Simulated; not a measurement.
Program: an electronic-structure code. Geometries: PBE0-D4/def2-TZVP. ΔE: electronic, gas phase. CCSD(T)/CBS adds triple-zeta CCSD(T) − MP2 to the extrapolated MP2 energy (def2 sets, frozen cores). This one scheme is used for every species. Functionals use def2-TZVPP. For Ge outer-core shells are correlated without core-valence functions, which leaves a few kJ/mol of doubt a bond. Scalar relativity is left out up to krypton. Each species was taken in one conformer, which may not be the lowest.

Consider the ligand exchange at a Ge–C bond: `C[CH](F)[GeH3]` + `CNBF` → `C[N]([GeH3])BF` + `CCF`.

```csv
level,ΔE (kJ/mol)
RPA@PBE/def2-TZVPP,-37.5
MP2/def2-TZVPP,-39.8
```

(1) What does CCSD(T)/CBS give? (Best estimate.)

Largest T1 diagnostic among the species: 0.012.

## Answers

(1) The program gave: -33.2 kJ/mol. The listed levels differ from it by -4.3, -6.6 kJ/mol.

Leaving LDA and LC-ωPBE aside and taking each functional with its dispersion term where it has one, the values, not all of them listed here, spread over 12.2 kJ/mol, from BHLYP-D4 to PBE-D4. From BLYP to BHLYP (50 % exact exchange), in def2-TZVPP and without D4, ΔE moves by −9.3 kJ/mol.

CCSD(T)/CBS has its own doubt, a few kJ/mol and more with outer-core shells, so smaller differences from it don't rank the levels.

Wall-clock times of runs on species here (8 to 12 atoms): PBE-D4/def2-TZVPP single point (4 runs), 1.6 to 2.6 s each; PBE0-D4/def2-TZVP vibrational analysis (4 runs), 30 s to 2.8 min each. They ran on 2 to 4 threads of various AMD EPYC, Arm Neoverse and Intel Xeon processors (where recorded). Some hosts were shared, and the program was a development build.
